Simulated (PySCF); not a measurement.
Intended: C7H7, charge +1, singlet, geometry from GFN2-xTB (a state made from the parent by changing its charge), PySCF with HF/3-21G.

Here is a job for PySCF.
```python
from pyscf import gto, scf

mol = gto.M(
    atom='''
C     2.293435    0.493911    0.321693
C     0.857489    0.188060    0.112994
C     0.496729   -1.187209   -0.057246
C    -0.803053   -1.299319   -0.217684
C    -1.893555   -0.555937   -0.275533
C    -1.481884    0.789163   -0.098973
C    -0.160158    1.132445    0.085670
H     2.619643    0.144548    1.301919
H     2.917536    0.006709   -0.425372
H     2.459312    1.567165    0.267873
H     1.247222   -1.957769   -0.038841
H    -2.920276   -0.834842   -0.423985
H    -2.267870    1.531078   -0.120321
H     0.090408    2.176423    0.213204
''',
    basis='3-21g',
    charge=1,
    spin=0,
    verbose=4,
)

mf = scf.RHF(mol)
mf.kernel
print('E =', mf.e_tot)
```

The log (banner, timings and long lists left out):

```
PySCF version 2.14.0

[INPUT] verbose = 4
[INPUT] num. atoms = 14
[INPUT] num. electrons = 48
[INPUT] charge = 1
[INPUT] spin (= nelec alpha-beta = 2S) = 0
[INPUT] symmetry False subgroup None
[INPUT] Mole.unit = angstrom
[INPUT] Symbol           X                Y                Z      unit          X                Y                Z       unit  Magmom
[INPUT]  1 C      2.293435000000   0.493911000000   0.321693000000 AA    4.333964034492   0.933356519910   0.607911666190 Bohr   0.0
[INPUT]  2 C      0.857489000000   0.188060000000   0.112994000000 AA    1.620419364827   0.355381894986   0.213527713719 Bohr   0.0
[INPUT]  3 C      0.496729000000  -1.187209000000  -0.057246000000 AA    0.938681768129  -2.243499862619  -0.108179261727 Bohr   0.0
[INPUT]  4 C     -0.803053000000  -1.299319000000  -0.217684000000 AA   -1.517550233510  -2.455357058444  -0.411363141700 Bohr   0.0
[INPUT]  5 C     -1.893555000000  -0.555937000000  -0.275533000000 AA   -3.578300351801  -1.050568672512  -0.520681908280 Bohr   0.0
[INPUT]  6 C     -1.481884000000   0.789163000000  -0.098973000000 AA   -2.800354908375   1.491301937640  -0.187031863727 Bohr   0.0
[INPUT]  7 C     -0.160158000000   1.132445000000   0.085670000000 AA   -0.302654756658   2.140010901133   0.161892837091 Bohr   0.0
[INPUT]  8 H      2.619643000000   0.144548000000   1.301919000000 AA    4.950407814134   0.273156131854   2.460270346368 Bohr   0.0
[INPUT]  9 H      2.917536000000   0.006709000000  -0.425372000000 AA    5.513343998559   0.012678172570  -0.803836581058 Bohr   0.0
[INPUT] 10 H      2.459312000000   1.567165000000   0.267873000000 AA    4.647426134856   2.961512642004   0.506206606166 Bohr   0.0
[INPUT] 11 H      1.247222000000  -1.957769000000  -0.038841000000 AA    2.356907996532  -3.699647225164  -0.073398852404 Bohr   0.0
[INPUT] 12 H     -2.920276000000  -0.834842000000  -0.423985000000 AA   -5.518521848140  -1.577622737284  -0.801215530924 Bohr   0.0
[INPUT] 13 H     -2.267870000000   1.531078000000  -0.120321000000 AA   -4.285653186117   2.893318095347  -0.227373737034 Bohr   0.0
[INPUT] 14 H      0.090408000000   2.176423000000   0.213204000000 AA    0.170846359470   4.112843401204   0.402897168662 Bohr   0.0

nuclear repulsion = 262.570263953163
number of shells = 49
number of NR pGTOs = 126
number of NR cGTOs = 77
basis = 3-21g
ecp = {}
E = 0
```

**Question.** Diagnose this run.

**Answer.** mf.kernel was named but not called. No SCF is run; the script ends without an error and prints an energy of 0. Mend: mf.kernel().
```diff
 mf = scf.RHF(mol)
-mf.kernel
-print('E =', mf.e_tot)
+mf.kernel()
```
The mended run converges to -267.28942 Eh.
